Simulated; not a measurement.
Tl3+, configuration [Kr] 4d10 4f14 5s2 5p5 5d10 6d1 (not the ground configuration). All-electron calculation, scalar-relativistic Kohn-Sham, PBE, spin-polarised, spherical densities, finite nucleus; open shells are filled with parallel spins first (spin-orbit coupling, left out, can overturn this in heavy ions); Fermi nuclear charge, rms radius 5.4759 fm. Program: a radial shooting solver on a logarithmic mesh with Libxc functionals.

Normalised radial functions P(r) = r R(r), r in bohr:

r	4f down	5p up	5p down
0.00347	0.0000	0.0211	0.0211
0.004741	0.0000	0.0346	0.0346
0.006477	0.0000	0.0560	0.0560
0.008849	0.0001	0.0886	0.0885
0.01209	0.0003	0.1355	0.1353
0.01651	0.0010	0.1966	0.1964
0.02256	0.0030	0.2637	0.2634
0.03082	0.0088	0.3120	0.3116
0.04211	0.0243	0.2955	0.2952
0.05753	0.0635	0.1603	0.1601
0.07859	0.1529	-0.1033	-0.1032
0.1074	0.3317	-0.3784	-0.3780
0.1467	0.6323	-0.4107	-0.4102
0.2004	1.0285	-0.0247	-0.0246
0.2738	1.3864	0.5191	0.5186
0.374	1.5062	0.5841	0.5832
0.5109	1.2884	-0.0921	-0.0928
0.698	0.8493	-0.9287	-0.9280
0.9536	0.4167	-1.1775	-1.1757
1.303	0.1436	-0.7983	-0.7996
1.78	0.0319	-0.3185	-0.3209
2.431	0.0040	-0.0710	-0.0719
3.322	0.0002	-0.0077	-0.0078
4.538	0.0000	-0.0003	-0.0003
6.2	0.0000	0.0000	0.0000
8.47	0.0000	0.0000	0.0000
11.57	0.0000	0.0000	0.0000

4f down: eigenvalue -154.90 eV, 0 radial nodes, <r> = 0.466 bohr, 90 % of the charge inside 0.742 bohr. 5p up: eigenvalue -115.82 eV, 3 radial nodes at r = 0.0704, 0.203, 0.495 bohr, <r> = 0.995 bohr, 90 % of the charge inside 1.43 bohr. 5p down: eigenvalue -114.78 eV, 3 radial nodes at r = 0.0704, 0.203, 0.495 bohr, <r> = 0.997 bohr, 90 % of the charge inside 1.44 bohr.

Timing: the calculation behind this took 0.33 s on one thread (processor not recorded).
